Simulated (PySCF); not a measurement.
Compound: CH7GeN.
SMILES: `[CH3][GeH2][NH2]`

Torsions of this conformer, `[CH3:1][GeH2:2][NH2:3]`: H–N3–Ge2–C1 64°, H–N3–Ge2–C1 -172°.

The closed-shell ground state was solved at several levels (PySCF, density fitting, gas phase). Geometry: PBE0-D3(BJ)/def2-SVP, one conformer, isolated molecule. Relativistic effects, spin–orbit coupling among them, are left out although an element past zinc is present.

```json
{"level": "PBE0/cc-pVTZ", "basis functions": "201", "HOMO (eV)": "-7.13", "LUMO (eV)": "0.78", "gap (eV)": "7.91", "dipole (D)": "0.85"}
{"level": "PBE0/def2-TZVP", "basis functions": "152", "HOMO (eV)": "-7.16", "LUMO (eV)": "0.76", "gap (eV)": "7.92", "dipole (D)": "0.88"}
{"level": "PBE0/6-31G*", "basis functions": "74", "HOMO (eV)": "-6.83", "LUMO (eV)": "1.16", "gap (eV)": "7.99", "dipole (D)": "1.01"}
{"level": "PBE0/cc-pVDZ", "basis functions": "90", "HOMO (eV)": "-6.90", "LUMO (eV)": "1.33", "gap (eV)": "8.23", "dipole (D)": "0.88"}
{"level": "PBE0/pcSseg-0", "basis functions": "57", "HOMO (eV)": "-6.73", "LUMO (eV)": "1.35", "gap (eV)": "8.08", "dipole (D)": "1.23"}
```

**Question.** Estimate the row for PBE0/def2-SVP, a basis of 95 functions; the other rows only guide the guess.

**Answer.** HOMO -6.94 eV, LUMO 1.28 eV, gap 8.22 eV, dipole 0.93 D.

**Question.** How much does the basis alone move the frontier levels among the 6 PBE0 rows (the withheld one included)?

**Answer.** The HOMO by 0.43 eV and the LUMO by 0.59 eV. By rising basis size (HOMO, LUMO in eV): pcSseg-0 -6.73, 1.35; 6-31G* -6.83, 1.16; cc-pVDZ -6.90, 1.33; def2-SVP -6.94, 1.28; def2-TZVP -7.16, 0.76; cc-pVTZ -7.13, 0.78.

**Question.** How far do the dipole and the HOMO energy spread over the levels?

**Answer.** The dipole runs from 0.85 to 1.23 D (mean 0.96 D) and the HOMO from -7.16 to -6.73 eV.

Wall time of the runs with 10 atoms in the input: PBE0/pcSseg-0 NMR shielding, 3.6 s; PBE0/6-31G* NMR shielding, 5 s; PBE0/def2-SVP NMR shielding, 6 s; PBE0/cc-pVDZ NMR shielding, 6.5 s; PBE0/def2-TZVP NMR shielding, 11 s; PBE0/cc-pVTZ NMR shielding, 17 s. They ran on one thread of Arm Neoverse V2. This isn't a like-for-like benchmark. The hosts were shared, so the times are rough.
